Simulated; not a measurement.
All-electron atom: Db VI in [Rn] 5f14. Method: scalar-relativistic Kohn-Sham, exchange-only LDA, spin-polarised, spherical densities, point nucleus; computed with a radial shooting solver on a logarithmic mesh with Libxc functionals.

Radial electron density D(r) = 4 pi r^2 rho(r):

```
   r/bohr * D(r) (the largest magnitude, 214, reaches the edge; | marks zero)
 0.001364 |                *
 0.001588 |                  *
 0.001834 |                     *
 0.002136 |                        *
 0.002486 |                           *
 0.002894 |                              *
 0.003342 |                                 *
 0.003891 |                                    *
  0.00453 |                                      *
 0.005232 |                                       *
  0.00609 |                                        *
  0.00709 |                                        *
 0.008254 |                                       *
 0.009533 |                                     *
   0.0111 |                                   *
  0.01292 |                                  *
  0.01492 |                                  *
  0.01737 |                                    *
  0.02022 |                                        *
  0.02354 |                                             *
  0.02719 |                                                  *
  0.03165 |                                                      *
  0.03685 |                                                      *
  0.04255 |                                                   *
  0.04954 |                                              *
  0.05767 |                                           *
  0.06714 |                                            *
  0.07753 |                                                *
  0.09026 |                                                    *
   0.1051 |                                                     *
   0.1214 |                                                *
   0.1413 |                                        *
   0.1645 |                                   *
   0.1915 |                                     *
   0.2211 |                                        *
   0.2574 |                                       *
   0.2997 |                                *
   0.3461 |                       *
   0.4029 |                *
   0.4691 |               *
   0.5461 |               *
   0.6306 |              *
   0.7342 |           *
   0.8547 |        *
    0.987 |      *
    1.149 |    *
    1.338 |  *
    1.557 | *
    1.799 |*
    2.094 *
    2.437 *
    2.815 *
    3.277 *
    3.815 *
    4.441 *
```

D(r) has 5 maxima, at r = 0.00629, 0.0346, 0.0994, 0.236, 0.542 bohr, and minima at 0.0138, 0.0610, 0.171, 0.469 bohr, inside which lie 1.80, 10.58, 30.34, 63.28 electrons.

The calculation behind this took 0.42 s (wall time) on one thread (processor not recorded).
